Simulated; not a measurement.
The bromine ion Br3+, 32 electrons, occupied as [Ar] 3d10 4s2 4p2.

Method: Dirac Kohn-Sham, PBE, spin-unpolarised, spherical densities, point nucleus; open shells are shared between the two j in proportion to 2j + 1; computed with a radial shooting solver on a logarithmic mesh with Libxc functionals.

Energy parts (hartree):
part                       energy
total                 -2604.04372
kinetic                2670.40676
electron-nucleus      -6245.18163
Hartree                1061.80686
exchange-correlation    -91.07571

Orbitals (lengths in bohr, moments of r in powers of bohr; <r^-3> diverges for s and p1/2; r(max) is where P^2 peaks):
orbital      occ.  eigenvalue (hartree)   <1/r>   r(max)     <r^2>  <r^-3>
1s1/2           2             -490.7083   35.66  0.02791  0.002461       -
2s1/2           2             -65.08672   7.956   0.1593   0.04230       -
2p1/2           2             -58.75459   7.923   0.1252   0.03251       -
2p3/2           4             -57.00849   7.663   0.1284   0.03396    1299
3s1/2           2             -10.15835   2.607   0.4841    0.3493       -
3p1/2           2              -7.95572   2.490   0.4753    0.3628       -
3p3/2           4              -7.70415   2.427   0.4840    0.3763   188.9
3d3/2           4              -3.88371   2.169   0.4291    0.4233   23.95
3d5/2           6              -3.84360   2.152   0.4318    0.4290   23.17
4s1/2           2              -1.99159  0.8608    1.370     2.708       -
4p1/2    0.666667              -1.48381  0.7523    1.523     3.481       -
4p3/2     1.33333              -1.45693  0.7393    1.547     3.585   20.34
4d3/2           0              -0.77035  0.5188    2.107     7.110   1.541
4d5/2           0              -0.76783  0.5169    2.116     7.159   1.501
5s1/2           0              -0.71214  0.3787    3.313     13.66       -

The highest occupied level is 4p3/2 at -39.645 eV. The density falls to 0.001 e/bohr^3 at r = 3.29 bohr. Summed over all electrons, <r^2> = 20.00 bohr^2, which gives a Langevin (diamagnetic) susceptibility term of -15.8 x 10^-6 cm^3/mol.

The run behind this took 0.19 s (wall time) on one thread (processor not recorded).
